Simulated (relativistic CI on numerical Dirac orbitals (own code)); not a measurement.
## What each ingredient does to the levels of Og LXX

Base calculation: Dirac-Coulomb-Breit CI, separate exchange-only KLI orbitals for each configuration, a model potential for QED, unscaled Slater integrals.

Configurations in the expansion (outside the closed core [Ar] 3d10): 4s2.4p6.4d10.4f3, 4s2.4p6.4d9.4f4, 4s2.4p6.4d10.4f2.5s, 4s2.4p5.4d10.4f4, 4s2.4p6.4d10.4f.5s2, 4s2.4p6.4d10.4f2.5p, 4s2.4p6.4d9.4f3.5s, 4s.4p6.4d10.4f4, 4s2.4p6.4d10.4f.5s.5p, 4s2.4p6.4d9.4f2.5s2, 4s2.4p6.4d10.4f2.5d, 4s2.4p6.4d10.4f2.6s, 4s.4p6.4d10.4f2.5s2. Levels of other configurations are missing.

Variants: (1) only the first 3 configurations. Shifts of the energy above 4s2.4p6.4d10.4f3 4I°_9/2, in cm⁻¹, for the lowest level and the first level of each name with at least 55 % of one term (blank where a level changes its place among those of its configuration and J or its character, or is not in the variant):

| Level | Base | Δ(1) |
| --- | --- | --- |
| 4s2.4p6.4d10.4f3 4I°_9/2 | 0 | 0 |
| 4s2.4p6.4d10.4f3 4I°_11/2 | 455185 | -408 |
| 4s2.4p6.4d10.4f3 2K°_13/2 | 535993 | +197 |
| 4s2.4p6.4d10.4f3 4F°_5/2 | 540140 | +1935 |
| 4s2.4p6.4d10.4f3 2L°_15/2 | 576025 | +918 |
| 4s2.4p6.4d10.4f3 4D°_1/2 | 613748 | +2944 |
| 4s2.4p6.4d10.4f3 4I°_13/2 | 943111 | -411 |
| 4s2.4p6.4d10.4f3 2H°_11/2 | 1007328 | +1079 |
| 4s2.4p6.4d10.4f3 4G°_9/2 | 1054359 | +2506 |
| 4s2.4p6.4d10.4f3 2D°_5/2 | 1054844 | +1623 |
| 4s2.4p6.4d10.4f3 2P°_1/2 | 1079060 | +1774 |
| 4s2.4p6.4d10.4f3 2I°_13/2 | 1080697 | +899 |
| 4s2.4p6.4d10.4f3 2L°_17/2 | 1089627 | +1521 |

At this charge energies of transitions that change n are usually good to better than 1 %, and those within a shell (Δn = 0) to a few per cent.

Ionisation energy from the two ground configurations alone: base 4917.65 eV.

LS names give the leading component of a level, which can be under half, so a name can repeat, a term be missing and a line seem to break the LS rules.

Cost: of two timed runs behind this, the shorter needed 0.69 s of wall time and the longer 2.2 s, on one thread (processor not recorded).
